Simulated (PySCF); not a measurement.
Positional isomers: benzothiophene ethynyl+boryl. All species are isolated molecules in the gas phase. One relaxed conformer stands for each flexible species; it need not be the lowest. Strings in code marks are SMILES. Quantity: electronic energy of isomers of C10H7BS relative to `Bc1cc2c(C#C)cccc2s1` (H–B–C–S torsion 0°). Level 1: PBE-D3(BJ)/def2-TZVP // PBE0-D3(BJ)/def2-SVP (PySCF). Level 2: PBE0-D3(BJ)/def2-TZVP // PBE0-D3(BJ)/def2-SVP (PySCF).

```tsv
case	level 1 (kcal/mol)	level 2 (kcal/mol)
`Bc1cc2cccc(C#C)c2s1` (H–B–C–S torsion 180°)	0.4	withheld
`Bc1ccc(C#C)c2ccsc12` (H–B–C–C torsion 180°)	4.3	4.0
`Bc1cc(C#C)c2ccsc2c1` (H–B–C–C torsion 0°)	4.5	4.0
`Bc1cc(C#C)c2sccc2c1` (H–B–C–C torsion 0°)	5.2	4.6
`Bc1cc(C#C)cc2sccc12` (H–B–C–C torsion 0°)	5.7	5.2
`Bc1cc2sccc2cc1C#C` (H–B–C–C torsion 180°)	6.3	5.9
`Bc1c(C#C)ccc2ccsc12` (H–B–C–C torsion 180°)	6.5	6.2
`Bc1c(C#C)ccc2sccc12` (H–B–C–C torsion 180°)	7.2	6.8
```

### Question
Fit level 2 = a + b·x to the 7 complete rows by least squares, with x = level 1 in kcal/mol. Give a, b and the rms residual, and predict the withheld value.

### Answer
Means of the 7 rows: x̄ = 5.6714, ȳ = 5.2429 kcal/mol. Σ(x − x̄)² = 6.8943 and Σ(x − x̄)(y − ȳ) = 7.0486, so b = 1.022 and a = ȳ − b·x̄ = -0.55 kcal/mol. The rms residual is 0.10 kcal/mol. At x = 0.4 the line gives -0.1 kcal/mol, outside the range of the fitted rows. The run for `Bc1cc2cccc(C#C)c2s1` (H–B–C–S torsion 180°) gave 0.4 kcal/mol, so the line is off by 0.5 kcal/mol, more than twice the rms residual.

Codes: PySCF.
